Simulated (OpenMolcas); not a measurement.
Pa4+: effect of the metal basis and ligand basis

Pa4+ with 6 ligands (chloride) in octahedral coordination (Oh) at 2.66 Å. A charge of +0.333 e stands 2.4 Å behind each ligand.

```yaml
Program: OpenMolcas
Method: "SS-CASPT2, IPEA 0.25 Eh, imaginary shift 0.1 Eh (closed shells correlated: 6s 6p and the ligand valence shells)"
Spin-orbit_coupling: RASSI with atomic mean-field integrals over the reference wave functions
```

Fixed: active space 1 electron in 7 orbitals (5f), DKH2 Hamiltonian.

States (labels of O, the rotations of Oh). Energies in cm-1 above the lowest state or level, χT in cm3 K/mol.

```tsv
Run	Metal basis	Ligand basis	Ground state	First state of that spin	First gap with spin-orbit (degeneracies)	Width of lowest J	χT at 300 K	Cost
A	ANO-RCC-VDZP	ANO-RCC-VDZP	2A2	2T2 740	1630 (2, 4)	1630	0.303	roughly 30 core-seconds
B	ANO-RCC-VTZP	ANO-RCC-VTZP	2A2	2T2 810	1740 (2, 4)	1740	0.292	roughly 5 core-minutes
```

Against A, the width of the lowest J multiplet changes by +6.7 % in B.

Costs are those of the CASPT2 steps.

Roots that are degenerate in the reference are averaged as groups; the widest CASPT2 spread within a group is 400 cm-1 (the 3-fold group of multiplicity 2 near 3290 cm-1 above the lowest state of its run, B). Shifts and gaps below about the spread of the groups concerned are not significant. Over all roots computed the reference weight is 0.66 to 0.67 in A, 0.63 in B; a low but even weight reflects the number of correlated electrons. Splittings of an f shell from a small cluster at a set distance can be off by tens of per cent, mostly too small. No measured value stands beside these numbers; the geometry is a model, was not optimised and need not be the one that this ion takes.

Hardware for the timed runs behind this: one thread of Arm Neoverse V1 or Arm Neoverse V2. The hosts were shared with other jobs.
